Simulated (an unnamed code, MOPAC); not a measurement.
In7N7H20 nanodot, neutral singlet in the gas phase. In the def2 sets core potentials replace the inner electrons of In. The geometry has C3v symmetry (within 0.05 Å) and had no frequency check at the DFT level, so a distortion to lower symmetry isn't ruled out.

Cartesian coordinates (Å):
```xyz
34

N     -1.8080     0.5879     0.5880
In    -0.7469    -0.7469     1.9006
In    -0.7472     1.9003    -0.7474
N      0.5879    -1.8081     0.5880
N      0.5876     0.5876    -1.8085
In     1.9003    -0.7472    -0.7474
In    -3.2968    -0.6566    -0.6561
N     -1.8180    -1.8179    -1.8172
In    -0.6566    -3.2968    -0.6561
In    -0.6571    -0.6571    -3.2965
N      0.6723     0.6722     3.0692
N      0.6718     3.0695     0.6714
In     2.0366     2.0365     2.0356
N      3.0695     0.6717     0.6714
H     -2.4439     1.1645     1.1645
H     -1.5540    -1.5540     3.2097
H     -1.5546     3.2091    -1.5547
H      1.1645    -2.4439     1.1644
H      1.1640     1.1640    -2.4446
H      3.2091    -1.5546    -1.5548
H     -4.0618     0.5425    -1.6777
H     -4.0617    -1.6777     0.5434
H     -2.4170    -2.4169    -2.4159
H      0.5425    -4.0618    -1.6777
H     -1.6778    -4.0617     0.5434
H      0.5420    -1.6787    -4.0616
H     -1.6787     0.5420    -4.0615
H      0.0709     1.2174     3.7069
H      1.2174     0.0708     3.7069
H      0.0702     3.7070     1.2166
H      1.2165     3.7073     0.0698
H      3.0426     3.0425     3.0411
H      3.7070     0.0701     1.2166
H      3.7073     1.2165     0.0698
```
Charge 0, spin multiplicity 1.

All levels are single points at this geometry (PBE-D3(BJ)/def2-SVP); Pople sets use spherical d functions. Orbital energies aren't observables, and empty levels follow the basis.

PM7 in MOPAC gives dipole (D) = 15.54.

Question: Estimate the dipole (D) from each of these levels: PBE-D3(BJ)/def2-SVP in the unnamed code; PBE0-D3(BJ)/def2-SVP in the unnamed code; AM1 in MOPAC; PM3 in MOPAC; PM6 in MOPAC.

Answer: 
```json
[
 {"level": "PBE-D3(BJ)/def2-SVP in the unnamed code", "dipole (D)": "11.64"},
 {"level": "PBE0-D3(BJ)/def2-SVP in the unnamed code", "dipole (D)": "11.91"},
 {"level": "AM1 in MOPAC", "dipole (D)": "14.95"},
 {"level": "PM3 in MOPAC", "dipole (D)": "18.52"},
 {"level": "PM6 in MOPAC", "dipole (D)": "12.23"}
]
```
